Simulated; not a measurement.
Reactions of CH7BO2Si (`CB(O)[SiH2]O`).

Calculated with an electronic-structure code (gas phase, PBE0-D4/def2-TZVP geometries, no zero-point term in ΔE). CCSD(T)/CBS adds triple-zeta CCSD(T) − MP2 to the extrapolated MP2 energy (def2 sets, frozen cores). This one scheme is used for every species. Each species was taken in one conformer, which may not be the lowest.

Q: Order these by ΔE at CCSD(T)/CBS, lowest first. (Estimate.)
A. `CB(O)[SiH2]O` + `C=[N][Al]([SiH3])[SiH3]` → `CB(O)[SiH2][SiH3]` + `C=[N][Al]([OH])[SiH3]`
B. `CB(O)[SiH2]O` + `BN` → `BN[SiH2]O` + `CBO`
C. `CB(O)[SiH2]O` + SiH₄ → `CB(O)[SiH2][SiH3]` + H₂O
D. `CB(O)[SiH2]O` + H–F → `CB(F)[SiH2]O` + H₂O
E. `CB(O)[SiH2]O` → `CBO` + `O[SiH]`
F. `CB(O)[SiH2]O` → `CB(O)O` + `[SiH2]`
G. `CB(O)[SiH2]O` + `O[SiH](F)F` → `O[SiH2]O[SiH](F)F` + `CBO`
H. `CB(O)[SiH2]O` + `C=C[SiH2][AlH2]` → `CB(O)[SiH2][AlH2]` + `C=C[SiH2]O`

A: G (-148.6 kJ/mol), B (-79.3 kJ/mol), A (-42.3 kJ/mol), H (-13.8 kJ/mol), D (+11.4 kJ/mol), C (+80.0 kJ/mol), E (+164.4 kJ/mol), F (+181.1 kJ/mol).

Largest T1 diagnostic: 0.016, for `O[SiH]`.

Wall times of runs on species here: PBE0-D4/def2-TZVP vibrational analysis (15 runs), 0.8 s to 4.7 min each. They ran on 2 to 4 threads of Arm Neoverse V1 or Arm Neoverse V2 (where recorded). Some shared hosts; development build.
